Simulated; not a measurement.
`O[SiH2][SiH](F)S` + `C/N=C(\C)N` → `N[SiH](F)[SiH2]O` + `C/N=C(\C)S`  (formal exchange of groups at the Si–S bond)

Gas-phase electronic energies from the program, PBE0-D4/def2-TZVP geometries. CCSD(T)/CBS adds triple-zeta CCSD(T) − MP2 to the extrapolated MP2 energy (def2 sets, frozen cores). Double bonds are as drawn, so ΔE can hold a change between cis and trans. Each species was taken in one conformer, which may not be the lowest.

```json
{"species": "`O[SiH2][SiH](F)S`", "HF/CBS(def2) energy (Eh)": "-1152.91154"}
{"species": "`C/N=C(\\C)N`", "HF/CBS(def2) energy (Eh)": "-227.25158"}
{"species": "`N[SiH](F)[SiH2]O`", "HF/CBS(def2) energy (Eh)": "-810.41988"}
{"species": "`C/N=C(\\C)S`", "HF/CBS(def2) energy (Eh)": "-569.73674"}
```

(1) Work out ΔE.

Largest T1 diagnostic among the species: 0.012.

Answers

(1) ΔE = (-810.41988) + (-569.73674) − (-1152.91154) − (-227.25158) = 0.00650 Eh = +17.1 kJ/mol. CCSD(T)/CBS gives +11.2 kJ/mol.

In def2-TZVPP, CCSD(T) changes the Hartree–Fock value by −7.4 kJ/mol (the triples alone add −1.0 kJ/mol) and MP2 changes it by −9.1 kJ/mol.

Wall times of runs on species here (10 to 13 atoms): PBE0-D4/def2-TZVPP single point (4 runs), 2.2 to 3.9 s each; CCSD(T)/def2-TZVPP single point (4 runs), 51 s to 3.5 min each. They ran on 4 threads of Arm Neoverse V1 or Intel Xeon 6975P-C. The hosts were shared, and the program was a development build.
